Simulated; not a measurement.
The numbers below are computed, except where a source is named.
Ionisation ladder of nickel, from Ni to Ni7+. Each ion is in the ground configuration listed by NIST, and IE = E(next ion) - E(this ion). Level of theory: non-relativistic Kohn-Sham, BLYP, spin-polarised, spherical densities, point nucleus; open shells are filled with parallel spins first (a radial shooting solver on a logarithmic mesh with Libxc functionals).

species	configuration	E (hartree)	IE, Delta-SCF (eV)	<r> HOMO (bohr)	IE, NIST (eV)	kind	error (eV)
Ni	[Ar] 3d8 4s2	-1508.36386	6.656	2.88	7.640	exp.	-0.984
Ni+	[Ar] 3d9	-1508.11925	19.751	1.08	18.169	exp.	+1.582
Ni2+	[Ar] 3d8	-1507.39341	36.191	0.981	35.19	exp.	+1.004
Ni3+	[Ar] 3d7	-1506.06341	55.411	0.908	54.9	semi-emp.	+0.491
Ni4+	[Ar] 3d6	-1504.02710	76.941	0.853	76.1	semi-emp.	+0.881
Ni5+	[Ar] 3d5	-1501.19959	107.97	0.786	108	semi-emp.	0.0
Ni6+	[Ar] 3d4	-1497.23185	134.72	0.750	132	theory	+2.7
Ni7+	[Ar] 3d3	-1492.28081	163.22	0.719	162	theory	+1.2

Reference values: NIST Atomic Spectra Database (exp. = measured, semi-emp. = semi-empirical, theory = theoretical value adopted there). Errors are taken from the NIST values before rounding. The ionisation energy per charge of the ion left behind rises most, in proportion, at Ni+ ([Ar] 3d9), from 6.656 to 9.876 eV. Against the entries that are not theoretical the mean signed error is +0.1 % and the largest -12.9 %. Open shells are spherical and high-spin; term and fine-structure splittings are not resolved.

Time and hardware: 9 timed runs behind this took 0.1 to 2.5 s of wall time each (median 0.11 s), on one thread (processor not recorded).
